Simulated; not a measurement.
Values are calculated unless marked as measured or tabulated.
U LXXIX, configuration [Ne] 3s2 3p2.

Code: a radial shooting solver on a logarithmic mesh with Libxc functionals. Model: Dirac Kohn-Sham, PBE, spin-unpolarised, spherical densities, finite nucleus; open shells fill j = l - 1/2 first; Fermi nuclear charge, rms radius 5.8571 fm.

Energy parts (eV):
total: -541800.33
kinetic: 702929.40
electron-nucleus: -1279971.58
Hartree: 41064.28
exchange-correlation: -5822.42

Orbitals (lengths in bohr, moments of r in powers of bohr; r(90%) holds 90 % of the orbital's charge):
orbital  occ.  eigenvalue (eV)  <1/r>  r(90%)
1s1/2       2        -123100.5  122.5  0.0253
2s1/2       2        -28734.09  31.32  0.0884
2p1/2       2        -28081.79  31.24  0.0764
2p3/2       4        -24165.04  23.06  0.0894
3s1/2       2        -11604.25  12.33   0.201
3p1/2       2        -11365.90  12.24   0.192
3p3/2       0        -10298.07  9.982   0.212
3d3/2       0        -10006.26  9.828   0.185
3d5/2       0        -9771.135  9.370   0.190
4s1/2       0        -6176.567  6.410   0.364

The highest occupied level is 3p1/2 at -11365.9 eV. The electron density at the nucleus is 6.117e+06 e/bohr^3. For comparison, the ionisation energy in NIST's Atomic Spectra Database is 11410 eV (theoretical). In exact Kohn-Sham theory the highest level is minus the ionisation energy; the functional's error, spin-orbit coupling or QED terms that a run lacks, the filling of open shells and the uncertainty of a tabulated value can all part the two.

Beside tabulated values, note that spin-unpolarised runs miss the spin-polarisation part of the exchange energy of open shells.

Cost: the run behind this needed 0.07 s of wall time on one thread (processor not recorded).
